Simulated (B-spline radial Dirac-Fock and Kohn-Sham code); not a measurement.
The computed values come from an atomic code on a B-spline grid: Dirac-Fock densities.

Q: This computed X-ray form factor belongs to an atom or ion in its tabulated ground configuration. Which?

```csv
sin θ/λ (Å⁻¹),f₀
0.2,13.505
0.4,9.641
0.45,8.934
0.6,7.449
0.9,5.698
1.6,2.717
1.8,2.239
3.5,1.079
6,0.525
```

A: Ca⁴⁺, with 16 electrons in [Ne] 3s2 3p4. f₀ tends to the number of electrons as s goes to zero, which the first rows give only roughly, and the rate of fall reflects the nuclear charge, 20.

Q: This computed X-ray form factor belongs to an atom or ion in its tabulated ground configuration. Which?

| sin θ/λ (Å⁻¹) | f₀ |
| --- | --- |
| 0.05 | 69.527 |
| 0.1 | 68.160 |
| 0.13 | 66.965 |
| 0.21 | 62.772 |
| 0.26 | 59.698 |
| 0.41 | 50.287 |
| 0.52 | 44.224 |
| 1.63 | 16.776 |
| 2.57 | 11.178 |

A: Os⁶⁺, with 70 electrons in [Xe] 4f14 5d2. f₀ tends to the number of electrons as s goes to zero, which the first rows give only roughly, and the rate of fall reflects the nuclear charge, 76.

Q: This computed X-ray form factor belongs to an atom or ion in its tabulated ground configuration. Which?

| sin θ/λ (Å⁻¹) | f₀ |
| --- | --- |
| 0.05 | 23.947 |
| 0.3 | 22.193 |
| 0.6 | 17.870 |
| 0.8 | 14.683 |
| 1.4 | 8.114 |
| 2 | 5.772 |
| 2.5 | 4.771 |
| 3 | 3.885 |
| 4 | 2.469 |

A: Nb¹⁷⁺, with 24 electrons in [Ar] 3d6. f₀ tends to the number of electrons as s goes to zero, which the first rows give only roughly, and the rate of fall reflects the nuclear charge, 41.

Q: This computed X-ray form factor belongs to an atom or ion in its tabulated ground configuration. Which?

| sin θ/λ (Å⁻¹) | f₀ |
| --- | --- |
| 0.06 | 15.997 |
| 0.15 | 15.982 |
| 0.29 | 15.934 |
| 0.58 | 15.739 |
| 0.92 | 15.357 |
| 1.16 | 14.999 |
| 4.6 | 8.057 |
| 5.79 | 6.684 |
| 7.29 | 5.566 |

A: Bh⁹¹⁺, with 16 electrons in [Ne] 3s2 3p4. f₀ tends to the number of electrons as s goes to zero, which the first rows give only roughly, and the rate of fall reflects the nuclear charge, 107.
